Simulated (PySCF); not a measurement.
Identify the unknown among the candidates.

All candidates are C3H14O2Si3.

- Dipole: 1.89 D [PBE0/pcSseg-1]
- Rotational structure: rotational constants A, B, C: 2.374, 0.428, 0.380 GHz [GFN2-xTB]
- NMR, other nuclei: isotropic shieldings of nuclei other than C and H, by class: 265 (1 O), 291 (1 O), 385 (1 Si), 392 (1 Si), 466 (1 Si) ppm [GIAO PBE0/pcSseg-1]
- 1H NMR: chemical shifts (computed TMS as zero) by class: 5.14 (1 H), 4.89 (3 H), 4.67 (1 H), 4.62 (1 H), 4.43 (1 H), 3.39 (3 H), 2.70 (1 H), 0.21 (3 H) ppm [GIAO PBE0/pcSseg-1]
- 13C NMR: chemical shifts (computed TMS as zero) by class: 96.4 (1 C), 60.1 (1 C), -5.6 (1 C) ppm [GIAO PBE0/pcSseg-1]

The electronic properties come from PySCF, for the isolated species, density fitting. Levels stand in brackets. Isolated species at its GFN2-xTB geometry (one conformer only). NMR classes are plain means over equivalent atoms (diastereotopic ones count apart unless rotation or inversion swaps them), as if these changed places fast.

Question: Which candidate is it?
A. `CCO[Si@@H](O)[SiH2][SiH2]C`
B. `C[Si@@H]([SiH3])COCO[SiH3]`
C. `COCO[SiH2]C([SiH3])[SiH3]`

Answer: B. It is `C[Si@@H]([SiH3])COCO[SiH3]`. Numbering: `[CH3:1][Si@@H:2]([SiH3:3])[CH2:4][O:5][CH2:6][O:7][SiH3:8]`. Its formula, C3H14O2Si3, gives 0 degrees of unsaturation, so no ring and no π bond. 3 carbons fall into 3 classes; from least to most shielded: sp3 carbon bearing two oxygens [C6] (96.4 ppm), sp3 carbon bound to oxygen [C4] (60.1 ppm), Si-methyl carbon [C1] (-5.6 ppm). Hydrogen classes from least to most shielded: 1 H on an sp3 carbon bearing two oxygens, C6 (5.14 ppm), 3 H on an oxygen-bound silicon, Si8 (4.89 ppm), 1 H on an sp3 carbon bearing two oxygens, C6 (4.67 ppm), 1 H on an SiH silicon, Si2 (4.62 ppm), 1 H on an sp3 carbon bound to oxygen, C4 (4.43 ppm), 3 H on an SiH3 silicon, Si3 (3.39 ppm), 1 H on an sp3 carbon bound to oxygen, C4 (2.70 ppm), 3 H on an Si-methyl carbon, C1 (0.21 ppm). The other shieldings belong to: 265 ppm, ether oxygen [O5]; 291 ppm, silyl ether oxygen [O7]; 385 ppm, SiH silicon [Si2]; 392 ppm, oxygen-bound silicon [Si8]; 466 ppm, SiH3 silicon [Si3]. The optimised geometry has point group C1 and is an asymmetric top.

The others, at the same levels:
- `COCO[SiH2]C([SiH3])[SiH3]` fails: its computed 13C shifts are 94.7 (1 C), 56.5 (1 C), -15.1 (1 C) ppm, 1H shifts are 5.05 (2 H), 4.92 (2 H), 4.02 (6 H), 3.58 (3 H), -0.44 (1 H) ppm and rotational constant A is 2.057 GHz (against 2.374 GHz).
- `CCO[Si@@H](O)[SiH2][SiH2]C` fails: its computed 13C shifts are 59.0 (1 C), 20.4 (1 C), -8.0 (1 C) ppm, 1H shifts are 5.79 (1 H), 4.16 (1 H), 4.11 (1 H), 3.91 (1 H), 3.88 (1 H), 3.31 (1 H), 2.99 (1 H), 1.77 (1 H), 1.33 (3 H), 0.45 (3 H) ppm and rotational constant A is 1.953 GHz (against 2.374 GHz).

Each candidate is one conformer, not necessarily the lowest. Dipoles, sizes and rotational constants follow the conformer. The torsions of the flexible species, by atom-mapped SMILES:
- `[CH3:1][Si@@H:2]([SiH3:3])[CH2:4][O:5][CH2:6][O:7][SiH3:8]`: C1–Si2–C4–O5 -152°, Si2–C4–O5–C6 -179°, C4–O5–C6–O7 67°, O5–C6–O7–Si8 169°
- `[CH3:1][O:2][CH2:3][O:4][SiH2:5][CH:6]([SiH3:7])[SiH3:8]`: C1–O2–C3–O4 -69°, O2–C3–O4–Si5 -50°, C3–O4–Si5–C6 -177°, O4–Si5–C6–Si7 -178°

The conformers of `CCO[Si@@H](O)[SiH2][SiH2]C` aren't listed.

Timing: 3 timed runs behind this (PBE0/pcSseg-1 NMR shielding; inputs of 22 atoms) needed 88 s to 1.8 min of wall time each, on one thread of Arm Neoverse N1 or Intel Xeon at 2.7 GHz. The hosts were shared with other jobs, which can slow a run.
